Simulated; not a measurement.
Results of a calculation; reference values are marked as such.
All-electron atom: Dy15+ in [Kr] 4d10 4f5 (the NIST ground configuration).

Code: a radial shooting solver on a logarithmic mesh with Libxc functionals. Model: scalar-relativistic Kohn-Sham, exchange-only r2SCAN, spin-polarised, spherical densities, finite nucleus; open shells are filled with parallel spins first (spin-orbit coupling, left out, can overturn this in heavy ions); meta-GGA in the generalised Kohn-Sham scheme; Fermi nuclear charge, rms radius 5.2218 fm.

Energy parts (hartree):
total: -12081.7965
kinetic: 13041.4928
electron-nucleus: -28951.8863
Hartree: 4077.8264
exchange: -249.2294

Orbitals (lengths in bohr, moments of r in powers of bohr; r(max) is where P^2 peaks; r(90%) holds 90 % of the orbital's charge):
orbital,occ.,eigenvalue (hartree),r(max),<r>,r(90%)
1s down,1,-1986.562,0.01338,0.02112,0.0382
1s up,1,-1986.561,0.01338,0.02112,0.0382
2s up,1,-341.5937,0.07600,0.08975,0.139
2s down,1,-341.5936,0.07600,0.08975,0.139
2p up,3,-304.3117,0.06169,0.07946,0.129
2p down,3,-304.3116,0.06169,0.07946,0.129
3s up,1,-85.69497,0.2152,0.2342,0.343
3s down,1,-85.54632,0.2151,0.2339,0.343
3p up,3,-74.18390,0.2115,0.2331,0.349
3p down,3,-74.03524,0.2114,0.2328,0.348
3d up,5,-59.36338,0.1732,0.2121,0.330
3d down,5,-59.24857,0.1730,0.2117,0.329
4s up,1,-26.39663,0.4912,0.5220,0.746
4s down,1,-26.08642,0.4913,0.5227,0.747
4p up,3,-22.50720,0.5113,0.5483,0.792
4p down,3,-22.20207,0.5114,0.5493,0.794
4d up,5,-17.16945,0.5252,0.5801,0.859
4d down,5,-16.86284,0.5255,0.5815,0.862
4f up,5,-11.22630,0.4972,0.6219,0.972
4f down,0,-10.90393,0.4985,0.6258,0.980

The highest occupied level is 4f up at -305.48 eV. Summed over all electrons, <r^2> = 9.905 bohr^2, which gives a Langevin (diamagnetic) susceptibility term of -7.85 x 10^-6 cm^3/mol. The density falls to 0.001 e/bohr^3 at r = 1.77 bohr. Spin moment in Bohr magnetons: 5. The electron density at the nucleus is 7.768e+05 e/bohr^3 (large components only). For comparison, the ionisation energy in NIST's Atomic Spectra Database is 332 eV (theoretical). In exact Kohn-Sham theory the highest level is minus the ionisation energy, but local and semilocal functionals leave it too shallow, through self-interaction and a potential that decays too fast; potentials with the right tail come closer.

Run on one thread of a shared host, so times are rough (Arm Neoverse V2): 0.15 s of CPU time, 0.15 s wall, 11 iterations on 2189 mesh points.
